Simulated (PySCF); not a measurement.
## A series of related molecules

The calculation used TDA CAM-B3LYP/def2-TZVP excited states, vertical, gas phase in PySCF 2.14.0. Geometry: PBE0-D3(BJ)/def2-SVP.

Each molecule in one low-energy conformer.

Task: How does the vertical S1–T1 gap change along this series?
- FC1=CC1=C1C=CC=C1 (H replaced by F)
- CC1=CC(=C2C=C2)C=C1 (H replaced by CH3)
- ClC1=CC(=C2C=C2)C=C1 (H replaced by Cl)

Result: 
```csv
molecule,S1 (eV),S1 from,f(S1),T1 (eV),T1 from,S1 − T1 (eV),S0–T1 spin-orbit coupling (cm⁻¹),S1–T1 spin-orbit coupling (cm⁻¹)
FC1=CC1=C1C=CC=C1,4.07,HOMO→LUMO,0.025,2.73,HOMO→LUMO,1.34,0.02,0.01
CC1=CC(=C2C=C2)C=C1,4.11,HOMO−1→LUMO / HOMO→LUMO,0.010,2.81,HOMO→LUMO+1,1.30,0.01,0.05
ClC1=CC(=C2C=C2)C=C1,4.15,HOMO→LUMO,0.008,2.76,HOMO→LUMO+1,1.39,0.15,0.06
```
The vertical S1–T1 gap is lowest for CC1=CC(=C2C=C2)C=C1 and highest for ClC1=CC(=C2C=C2)C=C1.

Timing: 3 timed runs behind this (inputs of 14 to 17 atoms) needed 87 to 98 s of wall time each, on one thread of Arm Neoverse V1. The hosts were shared with other jobs.
